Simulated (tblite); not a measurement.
Al2Cl4F2, singlet, geometry from GFN2-xTB (such geometries of metal compounds can be far from the true shape); GFN1-xTB (tblite).

tblite was given this input:
```
$ tblite run mol.xyz --method gfn1 --charge 0 --spin 0 --grad --json tblite.json --no-restart

# file mol.xyz
8

Al     1.46419259    -0.01042958     0.00597718
Al    -1.46419259     0.01042958    -0.00597718
F      0.00824385     1.15836067     0.00177834
Cl     2.17412559    -0.01837223     1.88856022
Cl     2.18951229    -0.01271037    -1.87074682
F     -0.00824385    -1.15836067    -0.00177834
Cl    -2.18951229     0.01271037     1.87074682
Cl    -2.17412559     0.01837223    -1.88856022
```

### Question
What does tblite print? Leave out banner, timings and long lists.

### Answer

```
xTB calculator
 | screened Coulomb repulsion
 | Coulomb electrostatics
 |  * isotropic Klopman-Ohno-Mataga-Nishimoto electrostatics
 |  * onsite third-order electrostatics
 | DFT-D3(BJ) dispersion correction

halogen bonding energy    0.0000000000000E+00 Eh
repulsion energy          6.6591609967674E-02 Eh
dispersion energy        -5.1624142816410E-03 Eh
number of electrons       4.8000000000000E+01 e
integral cutoff           4.0000000000000E+01 bohr

------------------------------------------------------------
  cycle        total energy    energy error   density error
------------------------------------------------------------
      1     -30.26381223465  -3.0325241E+01   5.2069449E-01
      2     -30.35374548267  -8.9933248E-02   2.8198232E-01
      3     -30.35282591391   9.1956876E-04   8.0231946E-02
      4     -30.34711573824   5.7101757E-03   1.0045811E-01
      5     -30.36392524533  -1.6809507E-02   2.4427750E-02
      6     -30.36516650900  -1.2412637E-03   1.9988432E-03
      7     -30.36517266001  -6.1510077E-06   1.0597401E-03
      8     -30.36517506555  -2.4055437E-06   1.4243604E-04
      9     -30.36517510761  -4.2063963E-08   8.5798346E-06
------------------------------------------------------------

electronic energy        -3.0426604303299E+01 Eh
total energy             -3.0365175107613E+01 Eh

Post processing:
 | Mayer-Wiberg bond orders

[Info] Tight-binding results written to 'tblite.txt'
[Info] JSON dump of results written to 'tblite.json'
```
